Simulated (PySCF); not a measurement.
Choosing a molecule for a target property.

Species are written as SMILES; each is one conformer at its optimised geometry, gas phase, non-relativistic unless stated. Electronic properties by PySCF.

The conformers computed, where there is a choice (atom-mapped SMILES and torsion angles):
- `[CH2:1]=[C:2]([C:3]#[N:4])[CH2:5][SiH2:6][C:7](=[O:8])[OH:9]`: C1–C2–C5–Si6 102°, C2–C5–Si6–C7 -65°, C5–Si6–C7–O8 -16°, H–O9–C7–Si6 180°
- `[CH3:1][CH2:2][CH2:3][OH:4]`: C1–C2–C3–O4 179°, H–O4–C3–C2 57°
- `[CH2:1]=[C:2]([C:3]#[N:4])[CH2:5][SiH2:6][O:7][CH:8]=[O:9]`: C1–C2–C5–Si6 100°, C2–C5–Si6–O7 -179°, C5–Si6–O7–C8 176°, Si6–O7–C8–O9 -1°
- `[CH3:1][P@@:2](=[O:3])([PH2:4])[CH2:5][PH2:6]`: C1–P2–C5–P6 -92°, H–P4–P2–C1 -85°, H–P4–P2–C1 -177°, H–P6–C5–P2 169°, H–P6–C5–P2 76°
- `[OH:1][Si@H:2]1[O:3][CH2:4][c:5]2[cH:6][cH:7][cH:8][n:9]21`: H–O1–Si2–O3 -41°

(1) Wanted: static isotropic polarisability above 96 au (B3LYP/def2-SVPD) and electronic spatial extent ⟨r²⟩ about the centre of nuclear charge below 1300 bohr² (B3LYP/def2-SVPD), at GFN2-xTB geometries. Which candidate meets both?
A. `C=C(C#N)C[SiH2]C(=O)O` (C5H7NO2Si)
B. `[SiH3]P[SiH3]` (H7PSi2)
C. `C=C(C#N)C[SiH2]OC=O` (C5H7NO2Si)
D. `C[P@@](=O)(P)CP` (C2H9OP3)
E. `CCCO` (C3H8O)

(2) Wanted: lowest singlet excitation above 6.3 eV (TDDFT B3LYP/def2-SVPD) and HOMO–LUMO gap above 6 eV (B3LYP/def2-SVPD), at GFN2-xTB geometries. Which candidate meets both?
A. `CCCO` (C3H8O)
B. `C[P@@](=O)(P)CP` (C2H9OP3)
C. `O[Si@H]1OCC2=CC=CN21` (C5H7NO2Si)
D. `C=C(C#N)C[SiH2]C(=O)O` (C5H7NO2Si)
E. `[SiH3]P[SiH3]` (H7PSi2)

(3) Wanted: HOMO energy below -7.8 eV (B3LYP/def2-SVPD) and dipole moment below 3.4 D (B3LYP/def2-SVPD), at GFN2-xTB geometries. Which candidate meets both?
A. `C[P@@](=O)(P)CP`
B. `[SiH3]P[SiH3]`
C. `C[SiH](C)[SiH3]`
D. `C(C(C#N)=C)[SiH2]C(=O)O`

(4) Wanted: smallest rotational constant above 3 GHz (GFN2-xTB) and lowest triplet excitation (Tamm–Dancoff) above 5 eV (TDA B3LYP/def2-SVPD), at GFN2-xTB geometries. Which candidate meets both?
A. `[SiH3]P[SiH3]` (H7PSi2)
B. `C[SiH](C)[SiH3]` (C2H10Si2)
C. `C[P@@](=O)(P)CP` (C2H9OP3)
D. `C=C(C#N)C[SiH2]C(=O)O` (C5H7NO2Si)
E. `O[Si@H]1OCC2=CC=CN21` (C5H7NO2Si)
F. `CCCO` (C3H8O)

Results:

(1) D. Computed values:
```csv
species,static isotropic polarisability,electronic spatial extent ⟨r²⟩ about the centre of nuclear charge
CCCO (C3H8O),44.7 au,382 bohr²
[SiH3]P[SiH3] (H7PSi2),85.5 au,632 bohr²
C=C(C#N)C[SiH2]OC=O (C5H7NO2Si),94.9 au,1922 bohr²
C=C(C#N)C[SiH2]C(=O)O (C5H7NO2Si),96.8 au,1573 bohr²
C[P@@](=O)(P)CP (C2H9OP3),104.8 au,1113 bohr²
```

(2) A. Computed values:
| species | lowest singlet excitation | HOMO–LUMO gap |
| --- | --- | --- |
| C=C(C#N)C[SiH2]C(=O)O (C5H7NO2Si) | 5.00 eV | 5.91 eV |
| O[Si@H]1OCC2=CC=CN21 (C5H7NO2Si) | 5.14 eV | 5.80 eV |
| C[P@@](=O)(P)CP (C2H9OP3) | 5.61 eV | 6.33 eV |
| [SiH3]P[SiH3] (H7PSi2) | 5.85 eV | 6.85 eV |
| CCCO (C3H8O) | 6.71 eV | 7.92 eV |

(3) C. Computed values:
```csv
species,HOMO energy,dipole moment
C[SiH](C)[SiH3],-7.89 eV,0.85 D
C(C(C#N)=C)[SiH2]C(=O)O,-7.65 eV,3.32 D
[SiH3]P[SiH3],-7.02 eV,0.67 D
C[P@@](=O)(P)CP,-6.86 eV,3.54 D
```

(4) F. Computed values:
```
                          species  smallest rotational constant  lowest triplet excitation (Tamm–Dancoff)
C=C(C#N)C[SiH2]C(=O)O (C5H7NO2Si)                     0.758 GHz                                   3.62 eV
 O[Si@H]1OCC2=CC=CN21 (C5H7NO2Si)                     0.940 GHz                                   4.22 eV
        C[P@@](=O)(P)CP (C2H9OP3)                     1.199 GHz                                   4.74 eV
       C[SiH](C)[SiH3] (C2H10Si2)                     1.987 GHz                                   6.27 eV
           [SiH3]P[SiH3] (H7PSi2)                     2.051 GHz                                   5.37 eV
                     CCCO (C3H8O)                     3.571 GHz                                   6.45 eV
```

Time and hardware: 7 timed runs behind this (TDDFT B3LYP/def2-SVPD; inputs of 10 to 16 atoms) needed 11 to 71 s of wall time each (median 37 s), on one thread of various Arm Neoverse and Intel Xeon processors (where recorded). Some hosts were shared, so the times are rough.
